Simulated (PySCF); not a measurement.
## CH6F2GeOSi

CH6F2GeOSi is a small molecule, neutral, singlet. The structure, one conformer, was relaxed in the gas phase by PBE0-D3(BJ)/def2-SVP. No frequency run checks that it is a minimum.

SMILES: [CH3][Ge]([F])([F])[O][SiH3]

```xyz
12

Ge    0.674   -0.015   -0.516
O    -0.869   -0.137    0.279
Si   -1.618   -1.295    1.228
C     1.171    1.775   -0.962
F     0.621   -1.033   -1.910
F     1.822   -0.792    0.518
H    -3.078   -1.002    1.209
H    -1.110   -1.217    2.629
H    -1.367   -2.662    0.685
H     1.508    2.298   -0.057
H     0.302    2.296   -1.385
H     1.984    1.756   -1.700
```
Atom numbers follow the order of the file, from 1.

Shieldings: GIAO PBE0/pcSseg-1. Shifts are against computed references at the same level: C TMS (σ 184.4 ppm), H TMS (σ 31.27 ppm), Si TMS (σ 352.0 ppm). Core levels by delta-SCF with SCAN, pcX-2 on the ionised atom and pcseg-1 elsewhere, spin-free X2C (2p3/2 is the spin-free 2p value less a third of a first-order spin-orbit splitting); from the vacuum level, for chosen atoms.

(1) Give the NMR and core-level values of the distinct atoms.

(2) By CAM-B3LYP/def2-SVPD (TDDFT singlets, Tamm-Dancoff triplets, ionisation by delta-SCF), where does absorption start, and what does vertical ionisation take?

Answers

(1) 
```tsv
atoms	bonded to	σ (ppm)	δ (ppm)	core level (eV)
Ge1	1 C + 2 F + 1 O	1326.0	-	-
O2	1 Ge + 1 Si	284.9	-	1s 538.08
Si3	1 O + 3 H	382.3	-30.3	2p3/2 107.65
C4	1 Ge + 3 H	187.2	-2.8	1s 291.61
F5	1 Ge	321.2	-	1s 691.71
F6	1 Ge	323.0	-	1s 691.74
H7 H8 H9	1 Si	26.17	5.10	-
H10 H11 H12	1 C	30.43	0.83	-
```

Values are those of this one static structure, with the three H of a rotating XH3 group averaged; atoms that internal rotation interchanges would show their mean in an NMR spectrum.

(2) The lowest singlet lies at 7.46 eV (f 0.003), the strongest of the first 6 at 9.00 eV (f 0.303), the lowest triplet at 7.05 eV; vertical ionisation takes 11.45 eV.

Shieldings and excitations lack spin-orbit coupling, which matters at and next to atoms heavier than Zn.

The 3 runs behind this took 3.6 min in all, one thread each of Arm Neoverse V1 on a shared host, launched as `OMP_NUM_THREADS=1 python cluster_run.py task.json out`.
